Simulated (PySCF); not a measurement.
# A survey of ¹⁹F NMR shifts

[PySCF 2.14: geometry: GFN2-xTB; PBE0/pcSseg-1 with gauge-including orbitals; relativity neglected; averaged over atoms made equivalent by symmetry, fast rotation or ring inversion; gas phase; one computed conformer]

Shieldings were converted by a linear fit to measured shifts: ¹⁹F (scatter 6.0 ppm rms, 7.0 ppm with the 5 outliers that the fit left out vs CFCl3, solution or neat liquid, with a term for F on sp3 carbon). A few per cent of atoms miss by over 2 rms, more outside the fitted compound classes.

Task: Give the ¹⁹F shifts of `O=C=PC(F)=C(F)F`, `Fc1pcpc(C(F)(F)F)p1`, `C#Cc1snnc1C(F)(F)F`, `C#CC/P=C\F`.

Result: 
```
                                                          compound                            environment  δ (ppm)
                   [O:1]=[C:2]=[P:3][C:4]([F:5])=[C:6]([F:7])[F:8]                   F7: vinylic fluorine    -75.8
                   [O:1]=[C:2]=[P:3][C:4]([F:5])=[C:6]([F:7])[F:8]                   F8: vinylic fluorine   -119.3
                   [O:1]=[C:2]=[P:3][C:4]([F:5])=[C:6]([F:7])[F:8]                   F5: vinylic fluorine   -165.6
[F:1][c:2]1[p:3][cH:4][p:5][c:6]([C:7]([F:8])([F:9])[F:10])[p:11]1                      F1: aryl fluorine    -42.5
[F:1][c:2]1[p:3][cH:4][p:5][c:6]([C:7]([F:8])([F:9])[F:10])[p:11]1  F8/9/10: fluorine of a CF3 group (×3)    -48.7
                                                C#Cc1snnc1C(F)(F)F           fluorine of a CF3 group (×3)    -59.7
                                                        C#CC/P=C\F                   fluorine bonded to C    -44.1
```

Run times: 4 timed runs behind this (PBE0/pcSseg-1 NMR shielding; inputs of 8 to 12 atoms) took 16 to 44 s of wall time each, on one thread of Arm Neoverse V2 (where recorded). Some hosts were shared with other jobs.
